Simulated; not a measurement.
Results of a calculation; reference values are marked as such.
Species: neutral lutetium. Configuration: [Xe] 4f14 5d1 6s1.75 6p0.25 (fractional occupations, a model configuration). Level of theory: scalar-relativistic Kohn-Sham, PBE, spin-polarised, spherical densities, point nucleus; open shells are filled with parallel spins first (spin-orbit coupling, left out, can overturn this in heavy ions) (a radial shooting solver on a logarithmic mesh with Libxc functionals).

Normalised radial functions P(r) = r R(r), r in bohr:

r	5p down	5d up
0.002579	0.0067	0.0000
0.004168	0.0148	0.0001
0.006791	0.0326	0.0005
0.01097	0.0674	0.0017
0.01788	0.1283	0.0061
0.02889	0.2030	0.0192
0.04707	0.2233	0.0531
0.07667	0.0518	0.1140
0.1239	-0.2665	0.1543
0.2019	-0.2092	0.0482
0.3262	0.3811	-0.1856
0.5314	0.2550	-0.1757
0.8588	-0.6967	0.2050
1.399	-0.9196	0.5501
2.279	-0.3825	0.5779
3.683	-0.0569	0.4060
6	-0.0019	0.1764
9.697	0.0000	0.0407
15.8	0.0000	0.0032

5p down: eigenvalue -31.758 eV, 3 radial nodes at r = 0.0832, 0.243, 0.609 bohr, <r> = 1.39 bohr, 90 % of the charge inside 2.05 bohr. 5d up: eigenvalue -2.298 eV, 2 radial nodes at r = 0.224, 0.685 bohr, <r> = 2.85 bohr, 90 % of the charge inside 4.81 bohr.

Run time: the run behind this needed 0.35 s on one thread (processor not recorded).
